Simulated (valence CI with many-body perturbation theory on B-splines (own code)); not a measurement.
Es XXXVII: electric-dipole lines

Calculated by valence CI with perturbative core correlation (CI+MBPT): three valence electrons over a frozen Dirac-Fock core [Kr] 4d10 4f14, radial functions for each j: 11 s, 11 p, 10 d, 8 f, 5 g, 2 h, with the one-electron correlation potential Σ1 (screened to all orders), the two-electron term Σ2, the three-electron term Σ3, Breit, model QED; selected single and double excitations, second order for the rest, scaled by the run's own slope (own B-spline code, finite nucleus).

No measured spectrum was set against this ion. As an estimate, large intervals hold to a few tenths of a per cent, small ones and those within an open d or f shell to about a per cent. The list stops below the first excitations out of the core.

Lines 1 to 9 of 9 in falling wavelength, among levels below 244.01 eV, chosen from the strongest by gf and those to the six lowest levels. Wavelengths and rates use the calculated energies. Electric multipoles are in the length gauge with retardation, E1 and E2 with the static RPA response of the core. Weak lines are less certain than strong ones. Lines between different terms over intervals too small for the method are left out, as are lines whose strength nearly cancels. The highest levels of a list are the least certain.

Levels are named by their leading jj configuration (3d3/2^4 stands for four electrons in 3d with j = 3/2), which in mixed levels can hold well under half, so a name can repeat and another be missing. Letters in brackets count levels of one name in rising energy.

```json
{"λ vac (nm)": "34.95", "Upper": "(5s^2 5p3/2) J=3/2", "Lower": "(5s 5p1/2^2) J=1/2", "A (s⁻¹)": "7.79e+06", "log gf": "-3.24", "Branch %": "45.8"}
{"λ vac (nm)": "17.03", "Upper": "(5s 5p1/2 5p3/2) J=3/2 [a]", "Lower": "(5s^2 5p3/2) J=3/2", "A (s⁻¹)": "3.00e+09", "log gf": "-1.28", "Branch %": "25.3"}
{"λ vac (nm)": "15.71", "Upper": "(5s 5p1/2 5p3/2) J=5/2", "Lower": "(5s^2 5p3/2) J=3/2", "A (s⁻¹)": "1.68e+10", "log gf": "-0.43", "Branch %": "100.0"}
{"λ vac (nm)": "15.04", "Upper": "(5s 5p1/2^2) J=1/2", "Lower": "(5s^2 5p1/2) J=1/2", "A (s⁻¹)": "3.79e+10", "log gf": "-0.59", "Branch %": "100.0"}
{"λ vac (nm)": "14.30", "Upper": "(5s 5p1/2 5p3/2) J=3/2 [b]", "Lower": "(5s^2 5p3/2) J=3/2", "A (s⁻¹)": "2.37e+10", "log gf": "-0.54", "Branch %": "3.2"}
{"λ vac (nm)": "14.18", "Upper": "(5s 5p1/2 5p3/2) J=1/2", "Lower": "(5s^2 5p3/2) J=3/2", "A (s⁻¹)": "2.87e+10", "log gf": "-0.76", "Branch %": "2.5"}
{"λ vac (nm)": "6.501", "Upper": "(5s 5p1/2 5p3/2) J=3/2 [a]", "Lower": "(5s^2 5p1/2) J=1/2", "A (s⁻¹)": "8.83e+09", "log gf": "-1.65", "Branch %": "74.6"}
{"λ vac (nm)": "6.059", "Upper": "(5s 5p1/2 5p3/2) J=3/2 [b]", "Lower": "(5s^2 5p1/2) J=1/2", "A (s⁻¹)": "7.14e+11", "log gf": "0.20", "Branch %": "96.8"}
{"λ vac (nm)": "6.036", "Upper": "(5s 5p1/2 5p3/2) J=1/2", "Lower": "(5s^2 5p1/2) J=1/2", "A (s⁻¹)": "1.13e+12", "log gf": "0.09", "Branch %": "97.5"}
```

The calculation behind this took 2.3 min of wall time on one thread of Intel Xeon Platinum 8259CL (Skylake/Cascade Lake). The host was shared with other jobs, which can slow a run.
